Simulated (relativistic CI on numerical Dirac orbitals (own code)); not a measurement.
A reference radial Dirac CI calculation of Rf⁹¹⁺ gave the lowest total energy -26127.83523 Ha in 8 SCF steps, from this input:

```
atom Rf  Z=104  charge=91  electrons=13
nucleus A=267  rms_radius_fm=5.9532
hamiltonian dirac-coulomb  breit=on  qed=on  c_scale=1
orbitals kli  potential=per-configuration
slater_scale 1
correlation none
mixing on
grid step=0.0125 r_max=2
scf mixing=0.4 start=green max_iterations=150 tolerance=2e-08 node_fill=0.05
configurations
  [Ne] 3s2 3p
end
```

One setting was then changed (and the iteration limit cut to 86), and the output read:

```
SCF 1: [Ne] 3s2 3p
 iter      energy (Ha)   residual   last orbital (Ha)
    1    -26125.089822   5.98e+00   -600.91760
    2    -26151.960233   3.57e+00   -563.47788
    3    -26164.762949   6.82e-02   -511.57304
    4    -26164.845003   1.11e-02   -511.40420
    5    -26164.836375   8.26e-05   -511.29831
    6    -26164.836343   9.58e-06   -511.29903
    7    -26164.836336   7.98e-07   -511.29895
    8    -26164.836335   6.10e-09   -511.29895
orbital energies (Ha): 1s -6119.9176  2s -1473.3844  2p1/2 -1443.6051  2p3/2 -1175.1865  3s -596.0932  3p1/2 -585.1999  3p3/2 -511.2989
configuration averages (Ha): Dirac-Coulomb, Breit, QED
  3p                          -26164.836335   44.624768   41.347975
levels: no., configuration, term, J, E (cm-1), weight
   1 3p                     2P*  1/2              0.0  1.00
   2 3p                     2P*  3/2       16200586.9  1.00
lowest total energy -26128.073897 Ha
end: converged
```

(1) Which setting was changed?
A. configuration list
B. SCF mixing
C. node fill of the KLI weights
D. QED terms

Answers

(1) C. The node fill of the KLI weights 5. This setting is bad on purpose; its numbers may not be properties of the ion.
